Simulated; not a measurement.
Consider the formal exchange of groups at the Si–Si bond: `CO[Si](N)([SiH3])Cl` + CH₄ → `CO[Si](C)(N)Cl` + SiH₄.

Computed with an electronic-structure code on PBE0-D4/def2-TZVP structures; ΔE is electronic, products minus reactants. CCSD(T)/CBS is the MP2 limit (def2-TZVPP, def2-QZVPP) plus CCSD(T) − MP2 in def2-TZVPP, frozen cores. This one scheme is used for every species. Functionals use def2-TZVPP. B3LYP here is the variant with VWN-RPA as its local correlation; programs differ in this. One conformer a species, not always the lowest.

```tsv
level	ΔE (eV)
B3LYP	-0.08
MP2/CBS(def2)	-0.15
```

**Question.** What does CCSD(T)/CBS give? (Best estimate.)

**Answer.** The calculation gave: -0.11 eV. The listed levels differ from it by 0.03, -0.04 eV.

Largest T1 diagnostic among the species: 0.011.

From PBE to PBE0 (25 % exact exchange), in def2-TZVPP and without D4, ΔE moves by −0.06 eV. In def2-TZVPP, CCSD(T) changes the Hartree–Fock value by +0.09 eV (the triples alone add +0.02 eV) and MP2 changes it by +0.05 eV.

CCSD(T)/CBS has its own doubt, a few kJ/mol and more with outer-core shells, so smaller differences from it don't rank the levels.

Wall-clock times of runs on species here: PBE0-D4/def2-TZVP relaxation (4 runs), 0.85 to 41 s each. They ran on 2 threads of AMD EPYC 7R13 (where recorded), plus one NVIDIA H100 GPU for 2 of the runs. Some shared hosts and GPUs; development build.
